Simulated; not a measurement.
Question: Successive ionisation energies (eV) of one element, from differences of total energies of ions in their ground configurations, starting at charge 0: 7.932, 17.611, 25.516, 35.320, 47.039, 59.483, 107.01, 129.15, 152.21, 176.12, 200.84. Method: Dirac Kohn-Sham, BLYP, spin-unpolarised, spherical densities, finite nucleus; open shells fill j = l - 1/2 first; Fermi nuclear charge, rms radius 5.97 fm (estimated from 0.836 A^(1/3) + 0.57 fm); computed with a radial shooting solver on a logarithmic mesh with Libxc functionals. Which element is it?

Answer: Seaborgium (Z = 106). The first species listed is Sg in [Rn] 5f14 6d4 7s2, the last Sg10+ in [Rn] 5f10.

Cost: 12 timed runs behind this took 0.24 to 5.5 s of wall time each (median 0.27 s), on one thread (processor not recorded).
